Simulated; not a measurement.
System: NaLi (charge 0, singlet). 
Structure (B3LYP-D3(BJ)/def2-TZVP minimum search):
SMILES: [Li][Na]
```xyz
2

Li     0.0000     0.0000    -2.2753
Na     0.0000     0.0000     0.6205
```
Charge 0, spin multiplicity 1.

Wanted: vertical ionisation energy (to the doublet state of charge +1; each state is the SCF solution reached for its spin; for the singlet the Hartree-Fock reference is unstable and T1 is 0.019), in eV. Cores are frozen in the correlated levels unless marked. Open shells are spin-unrestricted. No spin-orbit coupling. Non-relativistic. 

```json
[
 {"level": "SVWN5/def2-TZVPD", "program": "unnamed code", "vertical ionisation energy (eV)": "5.31"},
 {"level": "PBE/def2-TZVPD", "program": "unnamed code", "vertical ionisation energy (eV)": "5.23"},
 {"level": "r2SCAN/def2-TZVPD", "program": "unnamed code", "vertical ionisation energy (eV)": "…"},
 {"level": "wB97M-V/def2-TZVPD", "program": "unnamed code", "vertical ionisation energy (eV)": "…"},
 {"level": "CCSD/def2-SVPD", "program": "unnamed code", "vertical ionisation energy (eV)": "4.93"},
 {"level": "CCSD/def2-QZVPPD", "program": "unnamed code", "vertical ionisation energy (eV)": "5.02"}
]
```

Task: Complete the blanks.

Result: 
- r2SCAN/def2-TZVPD, vertical ionisation energy (eV): 4.94
- wB97M-V/def2-TZVPD, vertical ionisation energy (eV): 5.28
